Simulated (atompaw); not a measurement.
**How hard is this Bi (Z = 83) PAW (atompaw) potential?**

atompaw 4.2.0.5 input, output lines left out:

```
Bi 83
LDA-PW scalarrelativistic loggrid 2001 logderivrange -4 5 226
6 6 5 4 0 0
6 0 1.75
6 1 3.25
0 0 0
c
c
c
c
c
v
c
c
c
c
v
c
c
v
c
2
2.15 1.55 1.75 1.60
y
-0.5
n
y
0.7
n
y
-0.65
n
custom rrkj gramschmidtortho sinc
bessel
1.90
1.90
2.15
2.15
2.05
2.05
```

The pseudo-atom Hamiltonian at the reference potential is diagonalised in spherical Bessel functions j_l(qr) that vanish at 20 bohr, with q² up to the cutoff. All-electron valence levels (Ry): 6s -1.1044, 6p -0.3629, 5d -2.0286.

Q: How do the lowest levels (Ry) of each channel move with the cutoff, and are there ghosts?

A:

```json
{"cutoff (Ry)": "8", "s #1": "-1.0959", "p #1": "-0.3609", "d #1": "-1.5772", "d #2": "0.0546", "f #1": "0.1094", "Σ f·Δε (mRy)": "4536.2"}
{"cutoff (Ry)": "10", "s #1": "-1.1020", "p #1": "-0.3621", "d #1": "-1.7886", "d #2": "0.0537", "f #1": "0.1094", "Σ f·Δε (mRy)": "2407.5"}
{"cutoff (Ry)": "12", "s #1": "-1.1036", "p #1": "-0.3627", "d #1": "-1.9100", "d #2": "0.0531", "f #1": "0.1094", "Σ f·Δε (mRy)": "1189.3"}
{"cutoff (Ry)": "18", "s #1": "-1.1040", "p #1": "-0.3628", "d #1": "-2.0143", "d #2": "0.0523", "f #1": "0.1094", "Σ f·Δε (mRy)": "144.7"}
{"cutoff (Ry)": "21", "s #1": "-1.1042", "p #1": "-0.3629", "d #1": "-2.0236", "d #2": "0.0520", "f #1": "0.1094", "Σ f·Δε (mRy)": "50.9"}
{"cutoff (Ry)": "25", "s #1": "-1.1043", "p #1": "-0.3629", "d #1": "-2.0271", "d #2": "0.0518", "f #1": "0.1094", "Σ f·Δε (mRy)": "15.7"}
{"cutoff (Ry)": "30", "s #1": "-1.1043", "p #1": "-0.3629", "d #1": "-2.0280", "d #2": "0.0512", "f #1": "0.1094", "Σ f·Δε (mRy)": "6.5"}
{"cutoff (Ry)": "35", "s #1": "-1.1044", "p #1": "-0.3629", "d #1": "-2.0282", "d #2": "0.0506", "f #1": "0.1094", "Σ f·Δε (mRy)": "5.1"}
{"cutoff (Ry)": "45", "s #1": "-1.1044", "p #1": "-0.3629", "d #1": "-2.0286", "d #2": "0.0505", "f #1": "0.1094", "Σ f·Δε (mRy)": "0.9"}
{"cutoff (Ry)": "50", "s #1": "-1.1044", "p #1": "-0.3629", "d #1": "-2.0286", "d #2": "0.0504", "f #1": "0.1094", "Σ f·Δε (mRy)": "0.9"}
{"cutoff (Ry)": "55", "s #1": "-1.1044", "p #1": "-0.3629", "d #1": "-2.0286", "d #2": "0.0504", "f #1": "0.1094", "Σ f·Δε (mRy)": "0.6"}
{"cutoff (Ry)": "400", "s #1": "-1.1044", "p #1": "-0.3629", "d #1": "-2.0287", "d #2": "0.0504", "f #1": "0.1094", "Σ f·Δε (mRy)": "0.0"}
```

Result: no extra level below or beside the all-electron valence levels (s, p, d, f tested); 10 mRy is reached at 30 Ry and 1 mRy at 45 Ry.

The atompaw run behind this took 14 s (wall time) on one thread (processor not recorded).
